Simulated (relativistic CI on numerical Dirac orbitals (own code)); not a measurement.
Ac²⁰⁺: sensitivity of the levels to the model

Base calculation: Dirac-Coulomb-Breit CI, separate exchange-only KLI orbitals for each configuration, model QED (radiative potential, 1s self-energy scaled to tabulated hydrogen-like ionisation energies), unscaled Slater integrals.

Configuration list (outside the closed core [Kr] 4d10): 4f14.5s2.5p6.5d, 4f14.5s2.5p6.5f, 4f14.5s2.5p5.5d2, 4f14.5s2.5p6.6s, 4f14.5s.5p6.5d2, 4f14.5s2.5p6.5g, 4f14.5s2.5p5.5d.5f, 4f14.5s2.5p6.6p, 4f14.5s2.5p6.6d, 4f14.5s.5p6.5d.5f, 4f14.5s2.5p5.5d.5g, 4f14.5s2.5p5.5d.6s, 4f14.5s2.5p6.7s, 4f14.5s2.5p6.6f, 4f14.5s.5p6.5d.5g, 4f14.5s2.5p5.5d.6p, 4f14.5s2.5p6.7p, 4f13.5s2.5p6.5d2, 4f14.5s2.5p6.7d, 4f14.5s2.5p5.5d.6d, 4f14.5p6.5d3, 4f14.5p5.5d4, 4f14.5p5.5d3.5f, 4f14.5p6.5d.5f2, 4f14.5p6.5f3, 4f14.5p5.5d2.5f2, 4f14.5p6.5f2.6s, 4f14.5p6.5f2.5g, 4f14.5p5.5d.5f3. Double excitations out of closed p, d and f shells are left out; levels of such configurations are missing from the list, as are those of other unlisted configurations, and high levels can miss mixing partners. These lack a partner that the ground configuration has and come out too high: 4f14.5s2.5p5.5d.5g, 4f14.5s2.5p5.5d.6s, 4f14.5s2.5p5.5d.6p, 4f13.5s2.5p6.5d2, 4f14.5s2.5p5.5d.6d.

Variants: (1) configuration mixing switched off; (2) non-relativistic limit. Shifts of the energy above 4f14.5s2.5p6.5d 2D_3/2, in cm⁻¹, for the lowest level and the first level of each name with at least 55 % of one term (blank where a level changes its place among those of its configuration and J or its character, or is not in the variant):

| Level | Base | Δ(1) | Δ(2) |
| --- | --- | --- | --- |
| 4f14.5s2.5p6.5d 2D_3/2 | 0 | 0 | 0 |
| 4f14.5s2.5p6.5d 2D_5/2 | 68100 | +37 | -68100 |
| 4f14.5s2.5p5.5d2 4D°_1/2 | 706389 | -9278 | -57054 |
| 4f14.5s2.5p5.5d2 4G°_9/2 | 777869 | -6350 | -107371 |
| 4f14.5s2.5p5.5d2 2F°_5/2 | 856193 |  | -162361 |
| 4f14.5s2.5p6.6s 2S_1/2 | 878989 | -761 | +191582 |
| 4f14.5s2.5p5.5d2 2P°_1/2 | 882722 | -8723 | -174573 |
| 4f14.5s2.5p5.5d2 2P°_3/2 | 930593 | -7961 |  |
| 4f14.5s2.5p6.5f 2F°_7/2 | 1009333 | -20465 | -33654 |
| 4f14.5s2.5p6.5f 2F°_5/2 | 1011096 | -35134 | -35417 |
| 4f14.5s2.5p6.6p 2P°_1/2 | 1089801 | -641 | +162674 |
| 4f14.5s2.5p6.6p 2P°_3/2 | 1241841 | -209 | +10634 |
| 4f14.5s2.5p6.6d 2D_3/2 | 1577498 | -2575 | +593 |
| 4f14.5s2.5p5.5d.6s 4P°_1/2 | 1583428 | -10245 |  |
| 4f14.5s2.5p5.5d.6s 4P°_3/2 | 1602096 | -10130 |  |
| 4f14.5s2.5p5.5d.6s 2P°_1/2 | 1611398 | -10139 |  |

At this charge energies of transitions that change n are usually good to better than 1 %, and those within a shell (Δn = 0) to a few per cent.

Ionisation energy from the two ground configurations alone: base 470.582 eV. The NIST ASD value (theoretical) is 470 eV.

LS names give the leading component of a level, which can be under half, so a name can repeat, a term be missing and a line seem to break the LS rules.

Time and hardware: 3 timed runs behind this took 11 to 14 s of wall time each, on one thread of Arm Neoverse V1. The hosts were shared with other jobs.
